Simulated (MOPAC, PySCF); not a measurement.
stiff-stilbene, E form `c1ccc2c(c1)CC/C2=C1/CCc2ccccc21`, neutral singlet in the gas phase. 

Cartesian coordinates (Å):
SMILES: c1ccc2c(c1)CC/C2=C1/CCc2ccccc21
```xyz
34

C      4.4727    -1.5320     0.4730
C      3.4367    -2.3890     0.0968
C      2.1431    -1.9055    -0.0908
C      1.8805    -0.5418     0.1047
C      2.9372     0.3174     0.4674
C      4.2243    -0.1707     0.6570
C      2.4460     1.7286     0.6154
C      1.0338     1.6971     0.0085
C      0.6427     0.2337    -0.0428
C     -0.6224    -0.2416    -0.1541
C     -1.0278    -1.6995    -0.0666
C     -2.5343    -1.6939     0.2402
C     -2.9733    -0.3032    -0.1174
C     -4.2680     0.1878    -0.2339
C     -4.4624     1.5280    -0.5731
C     -3.3644     2.3606    -0.7976
C     -2.0638     1.8744    -0.6782
C     -1.8578     0.5329    -0.3247
H      5.4820    -1.9265     0.6133
H      3.6426    -3.4502    -0.0624
H      1.3590    -2.5895    -0.4125
H      5.0355     0.5049     0.9417
H      2.4073     2.0022     1.6843
H      3.1090     2.4599     0.1285
H      1.0507     2.1173    -1.0131
H      0.3149     2.2965     0.5854
H     -0.8395    -2.2002    -1.0332
H     -0.4466    -2.2447     0.6909
H     -3.0901    -2.4673    -0.3115
H     -2.7167    -1.8807     1.3130
H     -5.1258    -0.4694    -0.0674
H     -5.4758     1.9240    -0.6736
H     -3.5247     3.4039    -1.0799
H     -1.2249     2.5369    -0.8870
```
Charge 0, spin multiplicity 1.

All levels are single points at this geometry (PBE0-D3(BJ)/def2-SVP); Pople sets use spherical d functions. Orbital energies aren't observables, and empty levels follow the basis.

AM1 in MOPAC gives HOMO (eV) = -8.24.

Problem. Estimate the HOMO (eV) from each of these levels: CAM-B3LYP-D3(BJ)/def2-SVP in PySCF; PBE-D3(BJ)/def2-SVP in PySCF; PBE0-D3(BJ)/def2-SVP in PySCF; B3LYP/3-21G in PySCF; B3LYP/6-31G* in PySCF; BP86/6-31G* in PySCF; M06-2X/6-31G* in PySCF; SVWN5/6-31G* in PySCF; HF/3-21G in PySCF; HF/6-31G* in PySCF; HF/STO-3G in PySCF; PM6 in MOPAC.

Solution. 
```csv
level,HOMO (eV)
CAM-B3LYP-D3(BJ)/def2-SVP in PySCF,-6.62
PBE-D3(BJ)/def2-SVP in PySCF,-4.74
PBE0-D3(BJ)/def2-SVP in PySCF,-5.60
B3LYP/3-21G in PySCF,-5.22
B3LYP/6-31G* in PySCF,-5.13
BP86/6-31G* in PySCF,-4.59
M06-2X/6-31G* in PySCF,-6.37
SVWN5/6-31G* in PySCF,-4.64
HF/3-21G in PySCF,-7.13
HF/6-31G* in PySCF,-6.98
HF/STO-3G in PySCF,-5.39
PM6 in MOPAC,-8.21
```
